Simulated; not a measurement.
Input (B97M-V/def2-TZVPD):

Input:
```yaml
crystal:
  periodic: [false, false, false]
  atoms:
    - {symbol: C, position_ang: [2.79689069, 0.10874318, 0.49239640]}
    - {symbol: C, position_ang: [1.93783186, -0.39714014, -0.60924545]}
    - {symbol: C, position_ang: [0.59478421, 0.18722853, -0.87227155]}
    - {symbol: C, position_ang: [-0.47989701, -0.25555757, 0.14412279]}
    - {symbol: C, position_ang: [-1.84026851, 0.35960568, -0.14883630]}
    - {symbol: O, position_ang: [-2.82835671, 0.01505402, 0.81672645]}
    - {symbol: H, position_ang: [3.83713715, -0.19879892, 0.37164184]}
    - {symbol: H, position_ang: [2.47174976, -0.26083583, 1.47759444]}
    - {symbol: H, position_ang: [2.76714374, 1.20157876, 0.55168423]}
    - {symbol: H, position_ang: [2.19185876, -1.34195939, -1.07523458]}
    - {symbol: H, position_ang: [0.25766832, -0.08216417, -1.87779956]}
    - {symbol: H, position_ang: [0.65701252, 1.28235898, -0.84231055]}
    - {symbol: H, position_ang: [-0.17577421, 0.02478242, 1.15539527]}
    - {symbol: H, position_ang: [-0.56177293, -1.34810652, 0.12683045]}
    - {symbol: H, position_ang: [-2.16937533, 0.07937540, -1.15832667]}
    - {symbol: H, position_ang: [-1.77387591, 1.44882684, -0.11973230]}
    - {symbol: H, position_ang: [-2.93096570, -0.94276774, 0.81945068]}
basis:
  gaussian:
    orbitals: def2-TZVPD
hamiltonian:
  xc: {name: B97M-V}
magnetization: {spin_polarized: true, initial_magnetization: 1}
output: {forces: true}
```

Output:

```
WARN dft: RAYON_NUM_THREADS=12 ignored (pool sized by the plan → 12); use --threads N
Functional definition: B97M-V
integrals: 0.32 GiB planned
1615 factors; their error is unknown
0.53 GiB of the device are held for the grids
1.98 GiB of device memory are held for the factors and their scratch space
mean field: 3.43 GiB planned
mean field evaluation 1: about -7397.6269 eV, gradient 5.6e1 eV
mean field evaluation 2: about -7378.0367 eV, gradient 8.4e1 eV
mean field evaluation 4: about -7412.2360 eV, gradient 5.7e0 eV
mean field evaluation 8: about -7412.3582 eV, gradient 2.6e-1 eV
mean field evaluation 16: about -7412.2824 eV, gradient 9.3e-4 eV
mean field -7412.28243328 eV, -272.3963551977 hartree, gradient 4.8e-5 eV, S^2 0.755081; 0 other end points of the search recorded, 0 dependent functions left out
the calculation of the forces begins
reference -7412.28252313 eV, -272.3963584996 hartree; 25, 24 occupied and 299, 300 virtual orbitals, 1615 factors
Total energy: -7412.28252313 eV, -272.3963584996 hartree
Atom 0 at     2.796891     0.108743     0.492396 Å, force    -0.102823    -0.053487    -0.130475 eV/Å
Atom 1 at     1.937832    -0.397140    -0.609245 Å, force    -0.051517     0.069560     0.097140 eV/Å
Atom 2 at     0.594784     0.187229    -0.872272 Å, force     0.020710    -0.108130     0.130686 eV/Å
Atom 3 at    -0.479897    -0.255558     0.144123 Å, force    -0.048188     0.111446    -0.122476 eV/Å
Atom 4 at    -1.840269     0.359606    -0.148836 Å, force     0.084518    -0.130890     0.080483 eV/Å
Atom 5 at    -2.828357     0.015054     0.816726 Å, force     0.138601    -0.048067    -0.109620 eV/Å
Atom 6 at     3.837137    -0.198799     0.371642 Å, force    -0.142635     0.044823     0.029851 eV/Å
Atom 7 at     2.471750    -0.260836     1.477594 Å, force     0.049526     0.052807    -0.099113 eV/Å
Atom 8 at     2.767144     1.201579     0.551684 Å, force    -0.001108    -0.129943    -0.002784 eV/Å
Atom 9 at     2.191859    -1.341959    -1.075235 Å, force    -0.029001     0.107139     0.049894 eV/Å
Atom 10 at     0.257668    -0.082164    -1.877800 Å, force     0.016870     0.031611     0.100392 eV/Å
Atom 11 at     0.657013     1.282359    -0.842311 Å, force    -0.013444    -0.082399     0.003793 eV/Å
Atom 12 at    -0.175774     0.024782     1.155395 Å, force    -0.018773    -0.032886    -0.085078 eV/Å
Atom 13 at    -0.561773    -1.348107     0.126830 Å, force     0.004493     0.098911     0.010850 eV/Å
Atom 14 at    -2.169375     0.079375    -1.158327 Å, force     0.044987     0.036678     0.094937 eV/Å
Atom 15 at    -1.773876     1.448827    -0.119732 Å, force    -0.019461    -0.131913     0.003995 eV/Å
Atom 16 at    -2.930966    -0.942768     0.819451 Å, force     0.067243     0.164740    -0.052475 eV/Å
Dipole moment:     0.178360    -0.214603    -0.133246 e Å
```
